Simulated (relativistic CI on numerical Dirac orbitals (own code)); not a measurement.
# Line list: Electric-dipole lines, Fm²⁺

These numbers are calculated, not measured: Dirac-Coulomb-Breit CI, orbitals from a KLI potential per configuration, model QED, valence Slater integrals scaled by 0.85, P86 correlation energy added to each configuration (own radial code, finite nucleus).

Configuration list (outside the closed core [Xe] 4f14 5d10 6s2): 5f¹²6p⁶, 5f¹¹6p⁶7s, 5f¹¹6p⁶6d, 5f¹¹6p⁶7p, 5f¹⁰6p⁶7s², 5f¹¹6p⁶8s, 5f¹¹6p⁶6f, 5f¹¹6p⁶7d, 5f¹¹6p⁶8p, 5f¹¹6p⁶8d, 5f¹⁴6p⁴, 5f¹³6p⁵, 5f¹²6p⁵7s. Levels of other configurations are missing.

```tsv
λ vac (nm)	Lower	Upper	A (s⁻¹)	E lower (cm⁻¹)	E upper (cm⁻¹)
167.65	5f¹²6p⁶ ³H6 [1]	5f¹¹6p⁶6d ³H°6 [193]	1.52e+07	0.0	59646.9
169.00	5f¹²6p⁶ ³H6 [1]	5f¹¹6p⁶6d ³I°7 [188]	8.45e+06	0.0	59170.5
170.49	5f¹²6p⁶ ³H6 [1]	5f¹¹6p⁶6d ³I°6 [183]	4.07e+06	0.0	58654.4
170.62	5f¹²6p⁶ ³H6 [1]	5f¹¹6p⁶6d ³H°5 [182]	1.89e+07	0.0	58609.8
171.03	5f¹²6p⁶ ³H6 [1]	5f¹¹6p⁶6d ³I°6 [181]	2.04e+07	0.0	58469.1
171.36	5f¹²6p⁶ ³H6 [1]	5f¹¹6p⁶6d ³I°7 [180]	2.63e+06	0.0	58358.3
171.60	5f¹²6p⁶ ³H6 [1]	5f¹¹6p⁶6d ⁵H°5 [178]	2.72e+06	0.0	58274.4
174.49	5f¹²6p⁶ ³H6 [1]	5f¹¹6p⁶6d ³K°7 [173]	7.56e+05	0.0	57310.6
175.52	5f¹²6p⁶ ³H6 [1]	5f¹¹6p⁶6d ¹I°6 [170]	2.60e+06	0.0	56974.4
176.20	5f¹²6p⁶ ³F4 [2]	5f¹¹6p⁶7s ³G°3 [195]	4.16e+06	3090.4	59844.0
176.84	5f¹²6p⁶ ³H6 [1]	5f¹¹6p⁶6d ³H°5 [168]	3.76e+06	0.0	56547.1
177.40	5f¹²6p⁶ ³F4 [2]	5f¹¹6p⁶7s ³D°3 [191]	6.24e+06	3090.4	59460.4
177.46	5f¹²6p⁶ ³F4 [2]	5f¹¹6p⁶6d ³G°5 [189]	2.14e+06	3090.4	59441.0
177.62	5f¹²6p⁶ ³H6 [1]	5f¹¹6p⁶6d ³H°5 [166]	1.14e+07	0.0	56298.6
177.71	5f¹²6p⁶ ³H6 [1]	5f¹¹6p⁶6d ³I°6 [164]	5.74e+07	0.0	56272.0
179.80	5f¹²6p⁶ ³F4 [2]	5f¹¹6p⁶7s ⁵G°3 [184]	6.51e+06	3090.4	58709.2
181.72	5f¹²6p⁶ ³H6 [1]	5f¹¹6p⁶6d ⁵I°6 [152]	1.26e+06	0.0	55028.6
182.36	5f¹²6p⁶ ³H6 [1]	5f¹¹6p⁶6d ³I°7 [150]	9.98e+06	0.0	54837.4
183.20	5f¹²6p⁶ ³H6 [1]	5f¹¹6p⁶7s ³H°6 [147]	5.65e+06	0.0	54584.5
183.29	5f¹²6p⁶ ³F4 [2]	5f¹¹6p⁶6d ³D°3 [175]	8.63e+06	3090.4	57648.4
185.29	5f¹²6p⁶ ³F4 [2]	5f¹¹6p⁶6d ³H°4 [172]	2.10e+06	3090.4	57061.1
185.38	5f¹²6p⁶ ³F4 [2]	5f¹¹6p⁶6d ³G°3 [171]	3.59e+06	3090.4	57032.7
188.56	5f¹²6p⁶ ³H6 [1]	5f¹¹6p⁶6d ³H°5 [135]	2.48e+06	0.0	53034.1
188.99	5f¹²6p⁶ ³F4 [2]	5f¹¹6p⁶6d ³G°4 [162]	4.01e+06	3090.4	56002.6
189.74	5f¹²6p⁶ ³F4 [2]	5f¹¹6p⁶6d ³F°3 [160]	2.86e+06	3090.4	55793.1
191.13	5f¹²6p⁶ ³F4 [2]	5f¹¹6p⁶7s ⁵D°4 [155]	1.00e+07	3090.4	55411.9
192.69	5f¹²6p⁶ ³H6 [1]	5f¹¹6p⁶6d ³H°6 [126]	8.77e+06	0.0	51898.1
192.69	5f¹²6p⁶ ³H6 [1]	5f¹¹6p⁶6d ⁵G°5 [125]	1.70e+06	0.0	51896.9
195.29	5f¹²6p⁶ ³F4 [2]	5f¹¹6p⁶6d ³F°4 [144]	3.39e+06	3090.4	54296.7
197.96	5f¹²6p⁶ ³F4 [2]	5f¹¹6p⁶6d ³F°4 [140]	1.54e+06	3090.4	53606.6
199.05	5f¹²6p⁶ ³F4 [2]	5f¹¹6p⁶6d ³I°5 [138]	2.46e+06	3090.4	53329.9
261.74	5f¹¹6p⁶7s ⁵I°8 [6]	5f¹¹6p⁶7p ³K8 [151]	1.37e+08	16724.6	54931.0
265.24	5f¹¹6p⁶7s ⁵I°8 [6]	5f¹¹6p⁶7p ⁵H7 [146]	3.22e+08	16724.6	54426.9
272.70	5f¹¹6p⁶7s ³I°7 [8]	5f¹¹6p⁶7p ³K8 [151]	2.48e+08	18260.2	54931.0
276.50	5f¹¹6p⁶7s ³I°7 [8]	5f¹¹6p⁶7p ⁵H7 [146]	7.22e+07	18260.2	54426.9
313.77	5f¹¹6p⁶6d ⁵G°6 [9]	5f¹¹6p⁶7p ⁵H7 [146]	9.42e+07	22556.1	54426.9
324.38	5f¹¹6p⁶6d ⁵H°7 [10]	5f¹¹6p⁶7p ³K8 [151]	1.56e+07	24102.6	54931.0
329.77	5f¹¹6p⁶6d ⁵H°7 [10]	5f¹¹6p⁶7p ⁵H7 [146]	6.62e+07	24102.6	54426.9
341.43	5f¹¹6p⁶6d ³L°9 [11]	5f¹¹6p⁶7p ³K8 [151]	1.01e+08	25642.3	54931.0
356.76	5f¹¹6p⁶6d ⁵I°8 [15]	5f¹¹6p⁶7p ³K8 [151]	5.41e+07	26901.2	54931.0
363.30	5f¹¹6p⁶6d ⁵I°8 [15]	5f¹¹6p⁶7p ⁵H7 [146]	2.11e+07	26901.2	54426.9
431.12	5f¹¹6p⁶6d ³K°8 [28]	5f¹¹6p⁶7p ⁵H7 [146]	1.42e+06	31231.4	54426.9
452.59	5f¹¹6p⁶6d ³I°7 [31]	5f¹¹6p⁶7p ⁵H7 [146]	3.10e+06	32331.7	54426.9
514.45	5f¹¹6p⁶6d ³H°6 [35]	5f¹¹6p⁶7p ⁵H7 [146]	4.33e+05	34988.8	54426.9
554.86	5f¹¹6p⁶6d ³I°7 [39]	5f¹¹6p⁶7p ³K8 [151]	3.84e+05	36908.4	54931.0
```

Terms are leading LS components. Brackets give the number of a level in order of energy, since labels repeat. The list gives strong lines, with weight on those to low levels, without lines whose two gauges differ by over a factor of 2.5, among the lowest 200 of 2585 levels, so that lines to higher ones, which can be the strongest, are missing, and without lines across small gaps between configurations, and without 5 lines that miss the measured interval by over 3.5 %, start from a term whose rates miss tabulated ones by over 60 %, have gauges far apart or, lacking measured levels, span too small a gap for the errors found; lines with a level outside our table were not tested and can miss by more. Levels whose partners in the same complex of configurations lie outside the list can be far off, and so can their lines. Rates are taken at the computed energies, electric ones in the length gauge.

Correlation outside the listed configurations is missing or only estimated: errors of thousands of cm⁻¹ between configurations and terms are usual at this charge. Rates and lifetimes follow the computed energies and can be off by large factors. The fine structure of a lone outer electron comes out too small, for d and f at times inverted, and misplaced configurations move strength between like terms.

LS names give the leading component of a level, which can be under half, so a name can repeat, a term be missing and a line seem to break the LS rules.

The calculation behind this took 3.2 s on one thread (processor not recorded).
